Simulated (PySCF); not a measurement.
## [C5H6OS]-: g tensor and hyperfine couplings

Species: C5H6OS (charge -1 and doublet state).
Geometry (GFN2-xTB, Å), atoms numbered from 1 in this order:
```xyz
13
C5H6OS angstrom
O      2.310    0.206    0.887
C      1.787   -0.454   -0.304
C      0.364   -0.209   -0.580
C     -0.747   -0.810    0.040
C     -1.934   -0.136   -0.159
C     -1.778    1.130   -0.718
S     -0.107    1.394   -1.235
H      1.821    1.036    0.939
H      1.970   -1.522   -0.133
H      2.409   -0.117   -1.150
H     -0.656   -1.757    0.556
H     -2.904   -0.501    0.156
H     -2.539    1.739   -1.179
```

The hyperfine couplings belong to this conformer and change with its torsions.

Identity: `OC[C-]1[CH]C=CS1` [radical] (charge -1).

Method used: PySCF, UKS B3LYP, pcH-1 on C H O S, non-relativistic, mean-field spin-orbit, GIAO. Whether the extra electron is bound in the gas phase wasn't checked; a finite basis holds it in any case. Couplings are sensitive to structure, and on GFN2-xTB geometries they can be far from those on DFT ones, by a factor of two or more for some ions and for spin on atoms past the first row. Stability of the SCF solution: not tested.

| Property | Result |
| --- | --- |
| g1, g2, g3 | 2.00214, 2.00397, 2.00726 |
| g_iso | 2.00445 |
| Form of g | rhombic: the two nearest values differ by 36 % of g3 − g1 |
| ⟨S²⟩ | 0.7604 (exact 0.7500) |
| α and β electrons | 31, 30 |
| HOMO–LUMO gap, α and β orbitals | 2.75, 5.18 eV |

Isotropic coupling and dipolar principal values T1 to T3, in MHz; ρ(0) is the spin density at the nucleus:

```
atom  isotope  a_iso  of which spin–orbit     T1     T2    T3  Mulliken spin population  ρ(0) (bohr⁻³)
  O1      17O  -29.0                  0.0  -13.2    6.4   6.8                      0.03         0.0479
  C2      13C    3.2                  0.0   -1.9   -1.1   3.0                      0.01         0.0028
  C3      13C   58.0                  0.3  -33.5  -32.4  65.9                      0.35         0.0513
  C4      13C   -2.7                  0.0   -8.8   -7.9  16.7                      0.09        -0.0024
  C5      13C  -12.6                  0.0   -2.0   -1.9   4.0                     -0.01        -0.0111
  C6      13C   67.7                  0.3  -35.4  -33.9  69.3                      0.41         0.0599
  S7      33S    5.0                 -0.5  -19.0  -18.8  37.9                      0.15         0.0162
  H8       1H   -3.2                  0.0   -5.2    1.7   3.6                     -0.01        -0.0007
  H9       1H    6.2                  0.0   -3.7   -1.8   5.6                      0.00         0.0014
 H10       1H    7.6                  0.0   -3.5   -2.1   5.7                      0.01         0.0017
 H11       1H   -7.9                  0.0   -4.8   -1.6   6.5                     -0.01        -0.0018
 H12       1H   -2.2                  0.0   -2.8   -1.2   4.0                      0.00        -0.0005
 H13       1H  -16.9                  0.1  -17.3    0.1  17.1                     -0.02        -0.0038
```

The largest Mulliken spin populations are on C6 (+0.41), C3 (+0.35), S7 (+0.15) and C4 (+0.09).

C4, the radical centre as drawn in `OC[C-]1[CH]C=CS1`, holds a spin population of +0.09 out of 1.

Axes: g3 points within 14° of the C6–H13 bond.

Under fast tumbling the dipolar parts average out, and these isotropic splittings remain: 1 × 1H (H13, I = 1/2, 2 lines) with 0.60 mT, 1 × 1H (H11, I = 1/2, 2 lines) with 0.28 mT, 2 × 1H (H9/H10, I = 1/2, 3 lines) with 0.25 mT, 1 × 1H (H8, I = 1/2, 2 lines) with 0.12 mT and 1 × 1H (H12, I = 1/2, 2 lines) with 0.08 mT.

Means are taken over nuclei equivalent by connectivity, which assumes that they swap fast.

The 13C coupling of C6 (67.7 MHz) shows only in satellite lines or after enrichment, since that isotope makes up about 1.07 % of natural carbon.

The 17O coupling of O1 (-29.0 MHz) shows only in satellite lines or after enrichment, since that isotope makes up about 0.038 % of natural oxygen.

β density exceeds α density at some nuclei, such as C5 (-0.0111), H13 (-0.0038) and C4 (-0.0024), spin density in bohr⁻³. In a single determinant that takes different orbitals for the two spins, that is spin polarisation.

Hardware: Arm Neoverse V1, one thread, no GPU, on a shared host. Cost: 66 s (with the writing of density and orbital grids), 0.88 GiB resident at most.
